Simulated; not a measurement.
Input (B3LYP-D3(BJ)/def2-TZVP):

Input:
```yaml
crystal:
  periodic: [false, false, false]
  atoms:
    - {symbol: C, position_ang: [-0.12724804, 0.00303647, 0.00763268]}
    - {symbol: Si, position_ang: [1.73943186, 0.02084568, 0.08016938]}
    - {symbol: H, position_ang: [-0.49467595, -0.59433487, -0.83617289]}
    - {symbol: H, position_ang: [-0.53829960, 1.01378173, -0.10797928]}
    - {symbol: H, position_ang: [-0.56460161, -0.42190321, 0.91979197]}
basis:
  gaussian:
    orbitals: def2-TZVP
hamiltonian:
  xc: b3lyp
  dispersion: d3bj
total_charge: 1
relax: {f_tol: 0.002, max_steps: 150}
```

Output:

```
WARN dft: RAYON_NUM_THREADS=1 ignored (pool sized by the plan → 1); use --threads N
Functional definition: B3LYP
integrals: 0.02 GiB planned
573 factors; their error is unknown
mean field: 0.19 GiB planned
mean field evaluation 1: about -8938.1755 eV, gradient 8.7e1 eV
mean field evaluation 2: about -8852.8098 eV, gradient 1.5e2 eV
mean field evaluation 4: about -8955.0639 eV, gradient 7.8e0 eV
mean field evaluation 8: about -8955.2321 eV, gradient 2.3e-1 eV
mean field -8955.23220457 eV, -329.0987134437 hartree, gradient 1.5e-5 eV, S^2 0.000000; 0 other end points of the search recorded, 0 dependent functions left out
the calculation of the forces begins
reference -8955.23240362 eV, -329.0987207583 hartree; 11, 11 occupied and 75, 75 virtual orbitals, 573 factors
relax step   1: F+E_penalty+E_count = -8955.36389616 eV  Δ(F+E_penalty+E_count) = +0.000e0 eV  max|allowed force component| = 1.072e0 eV/Å  Δτ_max = 0.0000 Å  (25 SCF iters, accepted)
these checks for a lower state are left out or cut short: starts, cluster_reference, orbital_swaps, neighbouring_geometries, increment
integrals: 0.02 GiB planned
573 factors; their error is unknown
mean field: 0.19 GiB planned
mean field evaluation 16: about -8955.2376 eV, gradient 1.7e0 eV
mean field -8955.25985244 eV, -329.0997294839 hartree, gradient 7.8e-6 eV, S^2 0.000000; 0 other end points of the search recorded, 0 dependent functions left out
the calculation of the forces begins
reference -8955.26005113 eV, -329.0997367856 hartree; 11, 11 occupied and 75, 75 virtual orbitals, 573 factors
relax step   2: F+E_penalty+E_count = -8955.39202738 eV  Δ(F+E_penalty+E_count) = -2.813e-2 eV  max|allowed force component| = 5.280e-1 eV/Å  Δτ_max = 0.0329 Å  (29 SCF iters, accepted)
these checks for a lower state are left out or cut short: starts, cluster_reference, orbital_swaps, neighbouring_geometries, increment
integrals: 0.02 GiB planned
573 factors; their error is unknown
mean field: 0.19 GiB planned
mean field -8955.26640402 eV, -329.0999702503 hartree, gradient 7.3e-6 eV, S^2 0.000000; 0 other end points of the search recorded, 0 dependent functions left out
the calculation of the forces begins
reference -8955.26660242 eV, -329.0999775412 hartree; 11, 11 occupied and 75, 75 virtual orbitals, 573 factors
relax step   3: F+E_penalty+E_count = -8955.39887108 eV  Δ(F+E_penalty+E_count) = -6.844e-3 eV  max|allowed force component| = 5.706e-2 eV/Å  Δτ_max = 0.0213 Å  (29 SCF iters, accepted)
these checks for a lower state are left out or cut short: starts, cluster_reference, orbital_swaps, neighbouring_geometries, increment
integrals: 0.02 GiB planned
573 factors; their error is unknown
mean field: 0.19 GiB planned
mean field evaluation 32: about -8955.2665 eV, gradient 2.2e-1 eV
mean field -8955.26654909 eV, -329.0999755813 hartree, gradient 7.2e-6 eV, S^2 0.000000; 0 other end points of the search recorded, 0 dependent functions left out
the calculation of the forces begins
reference -8955.26674750 eV, -329.0999828728 hartree; 11, 11 occupied and 75, 75 virtual orbitals, 573 factors
relax step   4: F+E_penalty+E_count = -8955.39899237 eV  Δ(F+E_penalty+E_count) = -1.213e-4 eV  max|allowed force component| = 2.318e-2 eV/Å  Δτ_max = 0.0017 Å  (30 SCF iters, accepted)
these checks for a lower state are left out or cut short: starts, cluster_reference, orbital_swaps, neighbouring_geometries, increment
integrals: 0.02 GiB planned
573 factors; their error is unknown
mean field: 0.19 GiB planned
mean field -8955.26657535 eV, -329.0999765465 hartree, gradient 1.4e-5 eV, S^2 0.000000; 0 other end points of the search recorded, 0 dependent functions left out
the calculation of the forces begins
reference -8955.26677377 eV, -329.0999838381 hartree; 11, 11 occupied and 75, 75 virtual orbitals, 573 factors
relax step   5: F+E_penalty+E_count = -8955.39900859 eV  Δ(F+E_penalty+E_count) = -1.622e-5 eV  max|allowed force component| = 5.003e-5 eV/Å  Δτ_max = 0.0009 Å  (20 SCF iters, accepted)
integrals: 0.02 GiB planned
573 factors; their error is unknown
mean field: 0.19 GiB planned
mean field -8955.26657535 eV, -329.0999765465 hartree, gradient 1.4e-5 eV, S^2 0.000000; 1 other end points of the search recorded, 0 dependent functions left out
the calculation of the forces begins
reference -8955.26677377 eV, -329.0999838381 hartree; 11, 11 occupied and 75, 75 virtual orbitals, 573 factors
Total energy: -8955.39920701 eV, -329.1048506700 hartree
Atom 0 at    -0.121167     0.003101     0.007868 Å, force    -0.000050     0.000018    -0.000007 eV/Å
Atom 1 at     1.687647     0.020343     0.078166 Å, force     0.000030    -0.000006     0.000003 eV/Å
Atom 2 at    -0.479141    -0.598954    -0.842260 Å, force     0.000008     0.000008     0.000014 eV/Å
Atom 3 at    -0.523124     1.022068    -0.108192 Å, force     0.000002    -0.000025     0.000003 eV/Å
Atom 4 at    -0.549609    -0.425133     0.927860 Å, force     0.000010     0.000005    -0.000013 eV/Å
Dipole moment:     0.131386     0.001253     0.005108 e Å
```
